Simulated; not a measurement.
`C[B](F)[SnH3]` + `BNC` → `BN(C)B(C)F` + `[SnH4]`  (cleavage of the B–Sn bond)

Computed with an electronic-structure code on PBE0-D4/def2-TZVP structures; ΔE is electronic, products minus reactants. CBS: MP2 limit from def2 TZ/QZ plus the TZ coupled-cluster correction, frozen cores. DFT in def2-TZVPP. def2 core potentials past Kr. For Sn outer-core shells are correlated without core-valence functions, which leaves a few kJ/mol of doubt a bond. Each species was taken in one conformer, which may not be the lowest.

`C[B](F)[SnH3]`:

Z-matrix (Å, degrees):
```
C
B 1 1.556
H 1 1.096 2 109.7
H 1 1.096 2 110.0 3 115.3
H 1 1.092 2 113.4 3 -122.1
F 2 1.326 1 119.5 3 121.2
Sn 2 2.282 1 123.5 3 -58.7
H 7 1.712 2 110.9 1 59.8
H 7 1.708 2 113.1 1 -179.2
H 7 1.712 2 110.9 1 -58.1
```

`BNC`:

```xyz
9

B     0.437    1.243    0.496
N    -0.282    0.348   -0.274
C    -0.193   -1.093   -0.241
H     1.230    0.820    1.288
H     0.245    2.416    0.347
H    -0.951    0.700   -0.942
H     0.547   -1.385    0.504
H    -1.150   -1.550    0.029
H     0.116   -1.500   -1.209
```

`BN(C)B(C)F`:

```xyz
14

B     0.572    1.473    0.456
N     0.571    0.120    0.063
C     1.840   -0.597   -0.086
B    -0.631   -0.622   -0.210
C    -2.106   -0.118   -0.133
F    -0.445   -1.899   -0.575
H     1.619    2.016    0.662
H    -0.456    2.063    0.580
H     1.962   -0.965   -1.106
H     2.664    0.073    0.148
H     1.882   -1.458    0.584
H    -2.577   -0.238   -1.115
H    -2.225    0.915    0.184
H    -2.671   -0.762    0.549
```

`[SnH4]`:

Cartesian coordinates in Å:
```
Sn 0.000 0.000 0.000
H -0.600 -1.540 0.414
H -0.340 0.321 -1.638
H 1.685 0.039 0.248
H -0.745 1.181 0.976
```

| level | ΔE (kJ/mol) |
| --- | --- |
| ωB97M-V | -107.6 |
| CCSD(T)/def2-TZVPP | -107.6 |
| HF/def2-QZVPP | -117.4 |
| MP2/CBS(def2) | -102.4 |

Task: What does CCSD(T)/CBS give? (An estimate is asked.)

Result: Computed: -101.4 kJ/mol. The listed levels differ from it by -6.2, -6.2, -16.0, -1.0 kJ/mol.

Largest T1 diagnostic among the species: 0.014.

In def2-TZVPP, CCSD(T) changes the Hartree–Fock value by +9.7 kJ/mol (the triples alone add +0.8 kJ/mol) and MP2 changes it by +8.8 kJ/mol. From PBE to PBE0 (25 % exact exchange), in def2-TZVPP and without D4, ΔE moves by −8.9 kJ/mol.

CCSD(T)/CBS has its own doubt, a few kJ/mol and more with outer-core shells, so smaller differences from it don't rank the levels.

Wall-clock times of runs on species here (5 to 14 atoms): PBE0-D4/def2-TZVPP single point (4 runs), 0.6 to 3.7 s each; B97M-V/def2-TZVPP single point (3 runs), 2.1 to 12 s each; wB97M-V/def2-TZVPP single point (4 runs), 3 to 15 s each; PBE0-D4/def2-TZVP relaxation (4 runs), 2.6 s to 1.9 min each; PBE0-D4/def2-TZVP vibrational analysis (3 runs), 22 s to 4.3 min each; CCSD(T)/def2-TZVPP single point (4 runs), 4.3 s to 19 min each. They ran on 2 to 4 threads of various AMD EPYC and Arm Neoverse processors. The hosts were shared with other jobs. The program was a development build.
